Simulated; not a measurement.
The numbers below are computed, except where a source is named.
All-electron atom: Os+ in [Xe] 4f14 5d6 6s1. Code: a radial shooting solver on a logarithmic mesh with Libxc functionals. Model: scalar-relativistic Kohn-Sham, r2SCAN, spin-polarised, spherical densities, finite nucleus; open shells are filled with parallel spins first (spin-orbit coupling, left out, can overturn this in heavy ions); meta-GGA in the generalised Kohn-Sham scheme; Fermi nuclear charge, rms radius 5.4126 fm.

Normalised radial functions P(r) = r R(r), r in bohr:

```
   r/bohr * 5p up, o 6p up (the largest magnitude, 1.06, reaches the edge; | marks zero, & curves that meet)
 0.003638                             &
  0.00497                             o*
 0.006736                             o*
 0.009203                             |o*
  0.01257                             |o *
  0.01718                             |o  *
  0.02328                             | o  *
   0.0318                             | o    *
  0.04344                             | o    *
  0.05935                             |o  *
  0.08044                            *o
   0.1099                      *    o |
   0.1501                   *      o  |
   0.2051                          * o|
    0.278                             |  o     *
   0.3797                             |   o         *
   0.5188                             |o *
   0.7031             *          o    |
   0.9605  *                   o      |
    1.312     *                     o |
    1.793                *            |      o
     2.43                        *    |             o
    3.319                            *|              o
    4.535                             *          o
    6.195                             *    o
    8.396                             *o
    11.47                             &
```

5p up: eigenvalue -61.392 eV, 3 radial nodes at r = 0.0764, 0.221, 0.548 bohr, <r> = 1.18 bohr, 90 % of the charge inside 1.72 bohr. 6p up (empty): eigenvalue -7.328 eV, 4 radial nodes at r = 0.0763, 0.220, 0.535, 1.43 bohr, <r> = 3.50 bohr, 90 % of the charge inside 5.17 bohr.

The calculation behind this took 0.28 s on one thread (processor not recorded).
